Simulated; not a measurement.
Li+, 2 electrons, occupied as [He]. Method: scalar-relativistic Kohn-Sham, MS2 meta-GGA, spin-polarised, spherical densities, finite nucleus; meta-GGA in the generalised Kohn-Sham scheme; Fermi nuclear charge, rms radius 2.444 fm; computed with a radial shooting solver on a logarithmic mesh with Libxc functionals.

X-ray form factor f0, the Fourier transform of the density (f0(0) = 2):

sin(theta)/lambda (1/angstrom)  f0 (electrons)
0.05                                     1.983
0.1                                      1.935
0.15                                     1.859
0.2                                      1.760
0.25                                     1.644
0.3                                      1.519
0.4                                      1.261
0.5                                      1.020
0.6                                      0.813
0.8                                      0.507
1                                        0.318
1.25                                     0.183
1.5                                      0.110
2                                        0.045

Time and hardware: the calculation behind this took 0.05 s of wall time on one thread (processor not recorded).
